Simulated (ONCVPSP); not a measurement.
Np (Z = 93): one change to an ONCV potential, before and after

* Element: neptunium (Np)
* Generator: ONCVPSP 4.0.1
* Type: optimised norm-conserving Vanderbilt (ONCV)
* Functional: PBE
* Relativity: non-relativistic
* Frozen core: [Xe] 4f14 5d10
* Valence charge: 15
* Reference configuration: 5f5 6s2 6p6 7s2
* Partial waves: 6s+7s: rc 3.10 bohr, ncon 4, nbas 7, qcut 4.3 1/bohr, 2 projectors; 6p: rc 2.00 bohr, ncon 3, nbas 7, qcut 4.8 1/bohr, 1 projector; d scattering state at 0.12 Ha: rc 2.85 bohr, ncon 4, nbas 8, qcut 3.2 1/bohr, 2 projectors, debl 3.8 Ha; 5f: rc 1.05 bohr, ncon 4, nbas 9, qcut 12.4 1/bohr, local
* Local potential: the f channel
* Core correction: Teter function, fcfact 5.75, rcfact 1.35

In the d channel the program set the typed energies aside and used 0.050, 3.850 Ha.

All-electron outer shells of the reference configuration (PBE, non-relativistic, ld1.x):

```csv
shell,level (eV),outermost node (bohr),outermost maximum (bohr)
6s,-34.21,0.87,1.54
6p,-20.57,0.92,1.68
5f,-7.21,0.42,0.97
7s,-3.19,2.02,4.23
```

Change: all radii but the core radius scaled by about 1.32 (s 4.10, p 2.64, d 3.76, f 1.38 bohr). In the d channel the program set the typed energies aside and used -0.101, 3.699 Ha.

Cutoffs: the cutoffs (Ha) at which the residual kinetic energy of the hardest occupied pseudo-wave falls to 1 and 0.1 mHa per electron; they do not see the model core or the augmentation charge, which bear on the density cutoff. Errors are all-electron minus pseudo energies relative to the spin-unpolarised reference configuration.

Q: Predict the effect on cutoff, ghosts and configuration errors.

A: The potential gets softer (67 Ha and 81 Ha → 56 Ha and 64 Ha); the bound ghosts move from p, s to d, p, s; of the 4 tests that both files solve, the error grows in 3 and shrinks in 0 by more than 15 % and 0.3 meV (median size 64.2 → 186.4 meV). A larger radius leaves more room for a smooth pseudo-wave, so fewer plane waves are needed. More of the atom is replaced by a form fitted at one configuration, so other configurations suffer.

| quantity | base | changed |
| --- | --- | --- |
| cutoff, loose | 67 Ha | 56 Ha |
| cutoff, tight | 81 Ha | 64 Ha |
| loose cutoff by channel | s 5.0 Ha, p 10.0 Ha, f 67 Ha | s 2.7 Ha, p 5.7 Ha, f 56 Ha |
| bound ghosts | s, p | s, p, d |
| GHOST(+) flags under 300 eV | s at 27.3 eV, d at 55.2 eV | s at 31.9 eV, d at 101.7 eV |
| error for 5f4 6s2 6p6 6d1 7s2, meV [ΔE 5.91 eV] | -49 | -54 |
| error for 5f4 6s2 6p6 6d1 7s1, meV [ΔE 11.57 eV] | -75 | -119 |
| error for 5f4 6s2 6p6 6d1 7s0, meV [ΔE 21.95 eV] | -122 | -254 |
| error for 5f3 6s2 6p6 7s0, meV [ΔE 82.14 eV] | -54 | +305 |
| rms error of d²Exc/dni dnj with the model core, mHa | 2.29 | 2.69 |

 A true bound ghost makes a file unfit for plane-wave use even where its test errors are small: the radial tests pick states by their node count and pass the ghost by.

Time and hardware: of two timed runs behind this, the shorter needed 8.1 s of wall time and the longer 8.6 s, on one thread (processor not recorded).
